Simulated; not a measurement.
**Ligand exchange: BH2F + GaH2(NH2) → BH2(NH2) + GaH2F**

Species: BH2F `BF`, singlet; GaH2(NH2), singlet; BH2(NH2), singlet; GaH2F `[F][GaH2]`, singlet. The partners trade F for NH2: B–F and Ga–NH2 bonds give way to B–NH2 and Ga–F.

Shapes, held fixed at every level: PBE0-D4/def2-TZVP. Programs: an electronic-structure code. The zero-point and thermal change to 298 K, harmonic and unscaled (PBE0-D4/def2-TZVP), is +3.7 kJ/mol.

Task: Estimate ΔH(298 K) of this reaction.

Result: The highest level, CCSD(T)/def2-TZVPP, gives ΔH(298 K) = -41.5 kJ/mol; the levels span -51.3 to -41.5. The column of differences is taken from that level and isn't an error. No measured value is set beside it here. Relativity is left out for Ga. Outer-core shells of Ga are correlated, in sets that cover them unevenly. Core time is wall time times threads, on shared x86 and Arm servers, and rough.

```tsv
level	kind	ΔH(298 K) (kJ/mol)	less CCSD(T)/def2-TZVPP	core time (sum over the molecules)
HF/def2-SVP	Hartree–Fock	-47.5	-6.0	–
SPW92/def2-TZVPP	LDA	-48.8	-7.3	4.3 s
PBE-D4/def2-TZVPP	GGA	-51.3	-9.8	6.6 s
B3LYP-D4/def2-TZVPP	global hybrid	-48.5	-7.0	9.7 s
PBE0-D4/def2-TZVPP	global hybrid	-48.9	-7.4	8.8 s
MP2/def2-TZVPP	perturbation theory	-41.5	0.0	–
CCSD(T)/def2-SVP	coupled cluster or CI	-46.7	-5.2	7.8 s
CCSD(T)/def2-TZVPP	coupled cluster or CI	-41.5	0.0	30 s
```

Cost: 28 timed runs behind this (inputs of 4 to 6 atoms) needed 0.2 to 27 s of wall time each (median 0.75 s), on 2 to 4 threads of AMD EPYC 9R45 (where recorded). Among them: CCSD(T)/def2-SVP single point (4 runs), 0.2 to 2.3 s each; PBE0-D4/def2-TZVP vibrational analysis (4 runs), 2.1 to 27 s each. The times give a sense of scale, and aren't a controlled comparison. Some hosts were shared, and the program was a development build.
